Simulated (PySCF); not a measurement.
Isomers of C5H12FNSi.

All values: PBE0/pcSseg-1 (PySCF) at GFN2-xTB geometries, gas phase, one conformer each.

Task: Rank by HOMO–LUMO gap, highest first.
A. `[CH3:1][CH2:2][C@@H:3]1[CH2:4][Si@H:5]([CH2:6][F:7])[NH:8]1` with C1–C2–C3–C4 -71°, C4–Si5–C6–F7 104°, C2–C3–C4–Si5 -128°, C3–C4–Si5–C6 116°, C4–Si5–N8–C3 -9°, C2–C3–N8–Si5 132°
B. `[NH2:1][Si@@H:2]1[CH2:3][CH2:4][C@H:5]1[CH2:6][CH2:7][F:8]` with H–N1–Si2–C3 -94° and 46°, C4–C5–C6–C7 178°, C5–C6–C7–F8 -175°, N1–Si2–C3–C4 -121°, Si2–C3–C4–C5 14°, C3–C4–C5–C6 -137°, N1–Si2–C5–C4 133°
C. `[CH3:1][CH2:2][N:3]([SiH2:4][F:5])[CH:6]1[CH2:7][CH2:8]1` with C1–C2–N3–Si4 -78°, C2–N3–Si4–F5 -162°, C2–N3–C6–C7 72°
D. `[NH2:1][SiH2:2][C@@H:3]1[CH2:4][CH2:5][CH2:6][C@H:7]1[F:8]` with H–N1–Si2–C3 -176° and -33°, N1–Si2–C3–C4 -175°, Si2–C3–C4–C5 -166°, C3–C4–C5–C6 38°, C4–C5–C6–C7 -20°, C5–C6–C7–F8 -126°

Result: D (7.99 eV), B (7.80 eV), C (7.28 eV), A (7.11 eV).

Task: Rank by the lowest IAO charge on any atom, lowest value first.
A. `[CH3:1][CH2:2][N:3]([SiH2:4][F:5])[CH:6]1[CH2:7][CH2:8]1` with C1–C2–N3–Si4 -78°, C2–N3–Si4–F5 -162°, C2–N3–C6–C7 72°
B. `[NH2:1][SiH2:2][C@@H:3]1[CH2:4][CH2:5][CH2:6][C@H:7]1[F:8]` with H–N1–Si2–C3 -176° and -33°, N1–Si2–C3–C4 -175°, Si2–C3–C4–C5 -166°, C3–C4–C5–C6 38°, C4–C5–C6–C7 -20°, C5–C6–C7–F8 -126°
C. `[NH2:1][Si@@H:2]1[CH2:3][CH2:4][C@H:5]1[CH2:6][CH2:7][F:8]` with H–N1–Si2–C3 -94° and 46°, C4–C5–C6–C7 178°, C5–C6–C7–F8 -175°, N1–Si2–C3–C4 -121°, Si2–C3–C4–C5 14°, C3–C4–C5–C6 -137°, N1–Si2–C5–C4 133°
D. `[H]/[N:5]=[CH:4]/[C:2]([CH3:1])([CH3:3])[SiH2:6][CH2:7][F:8]` with C1–C2–C4–N5 123°, C1–C2–Si6–C7 -53°, C2–Si6–C7–F8 163°
E. `[CH3:1][CH2:2][C@@H:3]1[CH2:4][Si@H:5]([CH2:6][F:7])[NH:8]1` with C1–C2–C3–C4 -71°, C4–Si5–C6–F7 104°, C2–C3–C4–Si5 -128°, C3–C4–Si5–C6 116°, C4–Si5–N8–C3 -9°, C2–C3–N8–Si5 132°

Result: B (-0.848 e), C (-0.827 e), E (-0.693 e), A (-0.541 e), D (-0.434 e).

Task: Rank by the highest Hirshfeld charge on any atom, highest value first.
A. `[CH3:1][CH2:2][N:3]([SiH2:4][F:5])[CH:6]1[CH2:7][CH2:8]1` with C1–C2–N3–Si4 -78°, C2–N3–Si4–F5 -162°, C2–N3–C6–C7 72°
B. `[NH2:1][SiH2:2][C@@H:3]1[CH2:4][CH2:5][CH2:6][C@H:7]1[F:8]` with H–N1–Si2–C3 -176° and -33°, N1–Si2–C3–C4 -175°, Si2–C3–C4–C5 -166°, C3–C4–C5–C6 38°, C4–C5–C6–C7 -20°, C5–C6–C7–F8 -126°
C. `[CH3:1][CH2:2][C@@H:3]1[CH2:4][Si@H:5]([CH2:6][F:7])[NH:8]1` with C1–C2–C3–C4 -71°, C4–Si5–C6–F7 104°, C2–C3–C4–Si5 -128°, C3–C4–Si5–C6 116°, C4–Si5–N8–C3 -9°, C2–C3–N8–Si5 132°
D. `[H]/[N:5]=[CH:4]/[C:2]([CH3:1])([CH3:3])[SiH2:6][CH2:7][F:8]` with C1–C2–C4–N5 123°, C1–C2–Si6–C7 -53°, C2–Si6–C7–F8 163°

Result: A (+0.441 e), C (+0.401 e), B (+0.361 e), D (+0.306 e).

All values together:

| SMILES | μ (D) | HOMO (eV) | LUMO (eV) | lowest IAO charge (e) | highest IAO charge (e) | lowest Hirshfeld charge (e) | highest Hirshfeld charge (e) |
| --- | --- | --- | --- | --- | --- | --- | --- |
| [H]/N=C/C(C)(C)[SiH2]CF | 4.48 | -7.75 | -0.45 | -0.434 (N) | +0.744 (Si) | -0.174 (N) | +0.306 (Si) |
| N[SiH2][C@@H]1CCC[C@H]1F | 1.15 | -7.17 | 0.81 | -0.848 (N) | +0.900 (Si) | -0.320 (N) | +0.361 (Si) |
| N[Si@@H]1CC[C@H]1CCF | 3.38 | -7.09 | 0.71 | -0.827 (N) | +0.995 (Si) | -0.315 (N) | +0.393 (Si) |
| CCN([SiH2]F)C1CC1 | 2.22 | -6.67 | 0.61 | -0.541 (F) | +1.184 (Si) | -0.198 (F) | +0.441 (Si) |
| CC[C@@H]1C[Si@H](CF)N1 | 2.30 | -6.73 | 0.38 | -0.693 (N) | +1.024 (Si) | -0.251 (N) | +0.401 (Si) |

Conformers: `[H]/[N:5]=[CH:4]/[C:2]([CH3:1])([CH3:3])[SiH2:6][CH2:7][F:8]` with C1–C2–C4–N5 123°, C1–C2–Si6–C7 -53°, C2–Si6–C7–F8 163°; `[NH2:1][SiH2:2][C@@H:3]1[CH2:4][CH2:5][CH2:6][C@H:7]1[F:8]` with H–N1–Si2–C3 -176° and -33°, N1–Si2–C3–C4 -175°, Si2–C3–C4–C5 -166°, C3–C4–C5–C6 38°, C4–C5–C6–C7 -20°, C5–C6–C7–F8 -126°; `[NH2:1][Si@@H:2]1[CH2:3][CH2:4][C@H:5]1[CH2:6][CH2:7][F:8]` with H–N1–Si2–C3 -94° and 46°, C4–C5–C6–C7 178°, C5–C6–C7–F8 -175°, N1–Si2–C3–C4 -121°, Si2–C3–C4–C5 14°, C3–C4–C5–C6 -137°, N1–Si2–C5–C4 133°; `[CH3:1][CH2:2][N:3]([SiH2:4][F:5])[CH:6]1[CH2:7][CH2:8]1` with C1–C2–N3–Si4 -78°, C2–N3–Si4–F5 -162°, C2–N3–C6–C7 72°; `[CH3:1][CH2:2][C@@H:3]1[CH2:4][Si@H:5]([CH2:6][F:7])[NH:8]1` with C1–C2–C3–C4 -71°, C4–Si5–C6–F7 104°, C2–C3–C4–Si5 -128°, C3–C4–Si5–C6 116°, C4–Si5–N8–C3 -9°, C2–C3–N8–Si5 132°.

Time and hardware: 5 timed runs behind this (PBE0/pcSseg-1 NMR shielding; inputs of 20 atoms) took 56 s to 2.3 min of wall time each (median 1.8 min), on one thread of various Arm Neoverse and Intel Xeon processors. The hosts were shared with other jobs.
